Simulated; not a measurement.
Results of a calculation; reference values are marked as such.
Species: the vanadium ion V+. Configuration: [Ar] 3d4. Level of theory: Dirac Kohn-Sham, PBE, spin-unpolarised, spherical densities, finite nucleus; open shells are shared between the two j in proportion to 2j + 1; Fermi nuclear charge, rms radius 3.6002 fm (a radial shooting solver on a logarithmic mesh with Libxc functionals).

Spin-orbit splittings of the eigenvalues, e(l+1/2) - e(l-1/2), with zeta = 2 splitting/(2l+1) and mean radii in bohr:

| shell | occ. | splitting (eV) | zeta (eV) | <r> j=l-1/2 | <r> j=l+1/2 |
|---|---|---|---|---|---|
| 2p | 6 | 7.105 | 4.737 | 0.2721 | 0.2749 |
| 3p | 6 | 0.8109 | 0.5406 | 1.024 | 1.033 |
| 3d | 4 | 0.05820 | 0.02328 | 1.549 | 1.556 |
| 4p | 0 | 0.04421 | 0.02947 | 4.062 | 4.088 |

Cost: the run behind this took 0.17 s of wall time on one thread (processor not recorded).
